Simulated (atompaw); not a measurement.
**PBEsol PAW (atompaw) dataset for Tm (Z = 69), scalar-relativistic all-electron reference.**

atompaw 4.2.0.5 input, output lines left out:

```
Tm 69
GGA-PBESOL scalarrelativistic loggrid 2001 logderivrange -6 5 276
6 6 5 4 0 0
6 0 1.5
6 1 0
5 2 0
4 3 13
0 0 0
c
c
c
c
v
v
c
c
c
v
v
c
c
v
c
2
3.00 2.25 2.50 2.15
n
n
y
0.1
n
custom polynom vanderbiltortho besselshape
3 0 troulliermartins
1.40
3.00
1.80
3.00
3.00
3.00
```

All-electron outer shells of the reference configuration (PBEsol, scalar-relativistic, ld1.x):

```tsv
shell	level (eV)	outermost node (bohr)	outermost maximum (bohr)
5s	-56.64	0.59	1.10
5p	-30.15	0.64	1.26
6s	-6.45	1.49	3.21
4f	-6.31	–	0.50
5d	-3.54	0.72	2.02
6p	-3.19	1.83	4.33
```

Q: Does the generator finish with these settings?

A: No. atompaw 4.2.0.5 stopped with "atompaw: The overlap operator has at least one negative eigenvalue!": the overlap operator built from these waves and projectors is not positive definite.

Time and hardware: the atompaw run behind this lasted 13 s of wall time on one thread (processor not recorded).
